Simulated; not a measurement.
Input:

Input:
```yaml
crystal:
  periodic: [false, false, false]
  atoms:
    - {symbol: Ga, position_ang: [0.04807129, 0.06649659, -0.24837761]}
    - {symbol: C, position_ang: [-0.15607964, 2.04685315, -0.28099346]}
    - {symbol: C, position_ang: [1.88277316, -0.73062659, -0.15074237]}
    - {symbol: C, position_ang: [-1.45699388, -1.08713406, -0.89257023]}
    - {symbol: H, position_ang: [0.02666227, 2.43079919, -1.28822855]}
    - {symbol: H, position_ang: [0.55478139, 2.53205218, 0.39033267]}
    - {symbol: H, position_ang: [-1.16435032, 2.34854139, 0.00847975]}
    - {symbol: H, position_ang: [2.37265206, -0.66737192, -1.12602838]}
    - {symbol: H, position_ang: [1.86077665, -1.78748044, 0.12729900]}
    - {symbol: H, position_ang: [2.52073995, -0.19678444, 0.55850191]}
    - {symbol: H, position_ang: [-1.49505407, -1.08023488, -1.98512188]}
    - {symbol: H, position_ang: [-1.34124927, -2.12928456, -0.58393385]}
    - {symbol: H, position_ang: [-2.42638803, -0.72487159, -0.54035240]}
    - {symbol: O, position_ang: [-0.40351802, -0.30912026, 1.96522661]}
    - {symbol: H, position_ang: [-1.14569641, -0.92437232, 2.01451668]}
    - {symbol: H, position_ang: [0.35686221, -0.76397989, 2.34826447]}
basis:
  gaussian:
    orbitals: aug-cc-pVDZ
magnetization: {spin_polarized: false}
correlation: {method: ccsd_t, electrons: outside_noble_gas}
output: {forces: true}
```

Q: Predict the final energy.

A: -2118.97152 Eh (CCSD(T)/aug-cc-pVDZ). The basis has 227 functions.
